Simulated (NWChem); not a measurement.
Molecule: GaNH5Cl; SMILES of its parts N.[GaH2][Cl]

```xyz
8

Ga    -0.6089    -0.3920     0.0000
H     -1.2257    -0.7375     1.4062
H     -1.2257    -0.7375    -1.4062
Cl     0.5344     1.5313     0.0000
N      1.1731    -1.6007     0.0000
H      1.7261    -1.3613    -0.8228
H      1.0080    -2.6071     0.0000
H      1.7261    -1.3613     0.8228
```
Atoms are numbered in this order, from 1.

Level: B3LYP/6-31G* (spherical d) (NWChem), optimised geometry, unscaled harmonic frequencies. B3LYP is NWChem's, with the RPA form of VWN correlation.

```tsv
frequency (cm⁻¹)	IR intensity (km/mol)
36	0.1
124	8.0
337	31.1
362	39.8
377	2.7
488	20.3
590	23.0
696	65.0
703	130.2
732	198.1
1270	173.7
1687	32.2
1700	29.0
1934	97.5
1937	276.1
3457	16.8
3583	42.6
3584	30.3
```

```
Quantity                                                                            Value
-----------------------------------------------------------------------  ----------------
zero-point energy                                                           33.7 kcal/mol
thermal correction to the enthalpy at 298.15 K (with zero-point energy)     38.2 kcal/mol
heat capacity Cv                                                         19.6 cal/(mol K)
entropy at 298.15 K and 1 atm (symmetry number 1)                        80.3 cal/(mol K)
dipole moment                                                                      6.23 D
```

Rigid rotor and harmonic oscillator; modes under 100 cm⁻¹ make the entropy uncertain.
